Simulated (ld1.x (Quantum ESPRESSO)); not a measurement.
## Building the PAW potential for Ga (Z = 31) (PBE, scalar-relativistic).

gallium, PAW, made with ld1.x (Quantum ESPRESSO) 7.5 (PBE, scalar-relativistic). Core [Ar] 3d10, reference 4s2 4p1. Waves: 4s (bound): rcut 1.90, rcutus 2.15 bohr; 4s channel at -0.2 Ry: rcut 1.90, rcutus 2.15 bohr; 4p (bound): rcut 2.05, rcutus 2.55 bohr; 4p channel at 1.2 Ry: rcut 2.05, rcutus 2.55 bohr; 4d channel at 0.15 Ry: rcut 1.70, rcutus 2.15 bohr. Local part: all-electron potential smoothed inside 2.50 bohr (lloc = -1). Core correction: a·sin(br)/r model core, default radius (core density twice the valence density). Augmentation charge: BESSEL, radius 1.80 bohr.

All-electron outer shells of the reference configuration (PBE, scalar-relativistic, ld1.x):

```json
{"shell": "3p", "level (eV)": "-98.86", "outermost node (bohr)": "0.24", "outermost maximum (bohr)": "0.56"}
{"shell": "3d", "level (eV)": "-19.15", "outermost node (bohr)": "–", "outermost maximum (bohr)": "0.53"}
{"shell": "4s", "level (eV)": "-8.95", "outermost node (bohr)": "0.81", "outermost maximum (bohr)": "1.90"}
{"shell": "4p", "level (eV)": "-2.58", "outermost node (bohr)": "0.87", "outermost maximum (bohr)": "2.53"}
```

Does the generator finish with these settings?

No. ld1.x (Quantum ESPRESSO) 7.5 stopped with "new_paw_hamiltonian: negative rho": the spherical valence density built from the smooth waves and the augmentation charge turned negative at some radius.

The calculation behind this lasted 0.12 s of wall time on one thread (processor not recorded).
